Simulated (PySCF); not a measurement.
CH$_{3}$Si, charge +1, singlet, at a GFN2-xTB geometry (a state made from the parent by changing its charge), with bond 4-1 at 1.6 times its length. Base run: HF/6-31G* run with PySCF.

PySCF was given this input:
```python
from pyscf import gto, scf

mol = gto.M(
    atom='''
C    -1.08417464    0.00728085   -0.00679304
Si    0.78388073   -0.00526421    0.00491151
H    -1.48875612   -0.60148259   -0.82507737
H    -1.72101707    1.63111640   -0.20552099
H    -1.49832506   -0.39068170    0.92807251
''',
    basis='6-31g*',
    charge=1,
    verbose=4,
)

mf = scf.RHF(mol)
mf.kernel()
mf.analyze()
```

Variants of this job, named by their change:

| change | ΔE vs base (mEh) | SCF cycles |
|---|---|---|
| base | 0.000 | 10 |
| conv_tol = 1e-7 | 0.000 | 8 |
| diis = off; damp = 0.6 (with mf.diis_start_cycle = 200; with mf.max_cycle = 150) | 0.000 | 33 |
| solver = newton | 0.000 | - |
| conv_tol_grad = 1e-7 | 0.000 | 13 |
| level_shift = 1.0 (with mf.max_cycle = 100) | 0.000 | 27 |
| conv_tol = 1e-6 | 0.000 | 7 |
| conv_tol = 1e-11 | 0.000 | 12 |
| init_guess = mod_huckel | 0.000 | 10 |
| diis = off; damp = 0.3 (with mf.diis_start_cycle = 200; with mf.max_cycle = 150) | 0.000 | 19 |
| level_shift = 0.3 (with mf.max_cycle = 100) | 0.000 | 14 |
| init_guess = 1e | 0.000 | 12 |
| conv_tol = 1e-12 | 0.000 | 13 |
